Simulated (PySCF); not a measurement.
Al(H)2(F)(SH2) (AlFH4S), SMILES S.[F][AlH2] (of its parts, which are bonded in the computed structure), neutral, multiplicity 1. Atoms are numbered in the order given.

```xyz
7

Al     0.6132    -0.9487     0.0000
H      1.3602    -0.9880     1.3906
H      1.3602    -0.9880    -1.3906
F     -0.9712    -1.4956     0.0000
S     -0.0062     1.5555     0.0000
H     -0.9261     1.4406     0.9746
H     -0.9261     1.4406    -0.9746
```
Charge 0, spin multiplicity 1.

The structure is a stationary point at B3LYP-D3(BJ)/def2-TZVP.

Method: HF/def2-TZVPD in PySCF.

Gas-phase values at a fixed geometry.

| Quantity | Result |
|---|---|
| total energy | -741.35905 hartree |
| point group | Cs |
| highest occupied level | -11.30 eV |
| lowest empty level | 0.96 eV |
| orbital gap | 12.27 eV |
| dipole moment | 3.64 D |
| quadrupole, principal values (traceless, Buckingham form, about the centre of nuclear charge) | -6.63, 0.38, 6.25 D·Å |
| mean static polarisability | 48.1 bohr³ (7.12 Å³) |
| polarisability, principal values | 42.8, 46.9, 54.5 bohr³ |
